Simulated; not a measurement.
C4H5 (SMILES [CH]1C=CC1), doublet (typed; the unrestricted solution is spin-contaminated), geometry from GFN2-xTB.

The input:
Input:
```yaml
crystal:
  periodic: [false, false, false]
  atoms:
    - {symbol: C, position_ang: [-0.00321860, -0.72310986, 0.74098122]}
    - {symbol: C, position_ang: [-0.14926074, 0.65486258, 0.76135888]}
    - {symbol: C, position_ang: [0.14871370, -0.77776372, -0.63542029]}
    - {symbol: C, position_ang: [0.00323715, 0.72727827, -0.74525266]}
    - {symbol: H, position_ang: [-0.00656200, -1.47425761, 1.51069329]}
    - {symbol: H, position_ang: [-0.30703081, 1.39951873, 1.51456422]}
    - {symbol: H, position_ang: [0.30636277, -1.54960601, -1.36076760]}
    - {symbol: H, position_ang: [0.88393419, 1.26012121, -1.10389175]}
    - {symbol: H, position_ang: [-0.87353323, 1.07662001, -1.29060109]}
basis:
  gaussian:
    orbitals: STO-3G
magnetization: {spin_polarized: true, initial_magnetization: 1}
correlation: {method: bccd_t}
```

Question: What is the computed number of basis functions (BCCD(T)/STO-3G)?

Answer: 25

Question: Give the coupled-cluster correlation energy (without the perturbative part) at the level BCCD(T)/STO-3G.

Answer: -0.2457 Eh

Question: Predict the SCF-reference <S^2> from BCCD(T)/STO-3G.

Answer: 1.080

Question: Give the total energy at the level BCCD(T)/STO-3G.

Answer: -152.6758 Eh

Question: Estimate the MP2 correlation energy that BCCD(T)/STO-3G returns for this input.

Answer: -0.1747 Eh
